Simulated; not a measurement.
Exchange energies: the exact (Fock) value of the Kohn-Sham orbitals and density-functional approximations, in hartree. Species: Sb [Kr] 4d10 5s2 5p3; Rg [Rn] 5f14 6d10 7s1; Rf2+ [Rn] 5f14 7s2; No79+ [Ar] 3d5; Ne [Ne]. All-electron calculation, non-relativistic Kohn-Sham, exchange-only PBE, spin-polarised, spherical densities, point nucleus. Program: a radial shooting solver on a logarithmic mesh with Libxc functionals. Every spin shell is full or empty, so the densities are truly spherical. Functionals are evaluated on that one density, not self-consistently.

functional,Sb,Rg,Rf2+,No79+,Ne
exact,-163.701,-586.827,-527.392,-272.262,-12.0195
LDA,-155.81,-567.50,-509.74,-256.70,-10.976
PBEsol,-160.01,-577.47,-519.02,-265.05,-11.606
revPBE,-163.22,-585.14,-526.15,-271.35,-12.077
PW91,-163.68,-586.88,-527.72,-271.77,-12.057
WC,-162.30,-583.52,-524.60,-269.12,-11.851
G96,-164.26,-589.49,-530.04,-273.04,-12.082
SCAN,-163.97,-586.50,-527.40,-272.50,-12.093
r2SCAN,-163.53,-585.24,-526.21,-271.79,-12.073
MVS,-163.81,-586.87,-527.59,-271.92,-12.047

Run times: 5 timed runs behind this took 0.09 to 0.32 s of wall time each (median 0.18 s), on one thread (processor not recorded).
